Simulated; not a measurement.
Reactions of C$_{6}$H$_{12}$O$_{2}$, SMILES `CC(=O)OC(C)(C)C`.

Gas-phase electronic energies from the program, PBE0-D4/def2-TZVP geometries. CBS: MP2 limit from def2 TZ/QZ plus the TZ coupled-cluster correction, frozen cores. This one scheme is used for every species, atoms too. For atomizations the MP2-based limit and the directly extrapolated one differ by several kJ/mol either way, and by 10 to 25 for some Ge, Se and Sn compounds, so smaller differences from it don't rank the levels. No spin–orbit coupling; open shells (•) take unrestricted orbitals. Spin–orbit coupling would lower the free atoms: a little for C, O. Bonds to V are less sure, by a few kJ/mol each and by 10 to 20 or more in all where they break to atoms, as the def2 sets lack core-valence functions. Scalar relativity is left out up to krypton. Each species was taken in one conformer, which may not be the lowest.

Task: Order these by ΔE at CCSD(T)/CBS, lowest first. (Best estimate.)
A. `CC(=O)OC(C)(C)C` + `OB(Cl)Cl` → `CC(=O)OB(Cl)Cl` + `CC(C)(C)O`
B. `CC(=O)OC(C)(C)C` + `C[SiH](C)[AlH2]` → `C[Si](C)(C)[AlH2]` + `CC(=O)OC(C)C`
C. `CC(=O)OC(C)(C)C` + `[O]=[V]([OH])([OH])[OH]` → `C[O][V](=[O])([OH])[OH]` + `CC(C)(C)OC=O`
D. `CC(=O)OC(C)(C)C` → `CC(C)OCC1CO1`
E. `CC(=O)OC(C)(C)C` + `Oc1ccco1` → `CC(C)(C)OC(=O)Oc1ccco1` + CH₄
F. `CC(=O)OC(C)(C)C` → 6 C• + 12 H• + 2 O•
G. `CC(=O)OC(C)(C)C` → `CC(C)(C)C` + `O=C=O`
H. `CC(=O)OC(C)(C)C` → `CCC(C)C(=O)OC`

Result: G (-0.45 eV), B (-0.34 eV), E (-0.05 eV), H (+0.27 eV), A (+0.49 eV), C (+0.80 eV), D (+2.28 eV), F (+85.73 eV).

Largest T1 diagnostic: 0.032, for `[O]=[V]([OH])([OH])[OH]`, so its coupled-cluster energy is less sure.

Wall times of runs on species here (3 to 25 atoms): PBE0-D4/def2-TZVP relaxation (17 runs), 0.85 to 81 s each on 2 to 11 threads, plus one NVIDIA H100 GPU for 8 of the runs; PBE0-D4/def2-TZVP vibrational analysis (9 runs), 1.7 s to 5.8 min each on 2 to 4 threads, plus one NVIDIA H100 GPU for one of the runs. They ran on various AMD EPYC, Arm Neoverse and Intel Xeon processors (where recorded). Some hosts and some GPUs were shared, so the times are rough. The program was a development build.
